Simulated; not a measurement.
Reaction (cleavage of the Sn–Ge bond): `[GeH3][SnH3]` + `N=C=O` → `O=C=[N][SnH3]` + GeH₄

Isolated molecules relaxed with PBE0-D4/def2-TZVP; ΔE leaves out vibrations. CCSD(T)/CBS adds triple-zeta CCSD(T) − MP2 to the extrapolated MP2 energy (def2 sets, frozen cores). This one scheme is used for every species. Functionals use def2-TZVPP. B3LYP here is the variant with VWN-RPA as its local correlation; programs differ in this. Elements past krypton have def2 core potentials. For Ge, Sn outer-core shells are correlated without core-valence functions, which leaves a few kJ/mol of doubt a bond. Scalar relativity is left out up to krypton. One conformer a species, not always the lowest.

Problem. Is it downhill or uphill in electronic energy at CCSD(T)/CBS, and by how much? (Estimate.)

Solution. The calculation gave: Nearly level: ΔE = -0.8 kJ/mol.

Problem. What do these levels give: LDA (SPW92), B3LYP-D4, r2SCAN0-D4, B3LYP, HF/def2-TZVPP, HF/CBS(def2)? (Estimate.)

Solution. The calculation gave: LDA (SPW92) 19.4, B3LYP-D4 1.8, r2SCAN0-D4 3.9, B3LYP 1.8, HF/def2-TZVPP -23.5, HF/CBS(def2) -25.2 kJ/mol.

Largest T1 diagnostic among the species: 0.018.

Leaving LDA and LC-ωPBE aside and taking each functional with its dispersion term where it has one, the values, not all of them listed here, spread over 24.6 kJ/mol, from B97M-V to PBE-D4. LDA lies +5.5 kJ/mol from PBE without D4. From BLYP to BHLYP (50 % exact exchange), in def2-TZVPP and without D4, ΔE moves by −11.7 kJ/mol. At CCSD(T), def2-SVP lies −5.1 kJ/mol from the extrapolated value and def2-TZVPP −4.8 kJ/mol.

Wall times of runs on species here (4 to 8 atoms): PBE-D4/def2-TZVPP single point (4 runs), 0.8 to 1.9 s each on 2 to 4 threads; LC-wPBE/def2-TZVPP single point, 1.3 s on 4 threads; B97M-V/def2-TZVPP single point (4 runs), 2.3 to 5.5 s each on 2 to 4 threads; PBE0-D4/def2-TZVP vibrational analysis (4 runs), 16 to 66 s each on 2 to 4 threads. The processor was Arm Neoverse V2 (where recorded). Some hosts were shared, so the times are rough. The program was a development build.
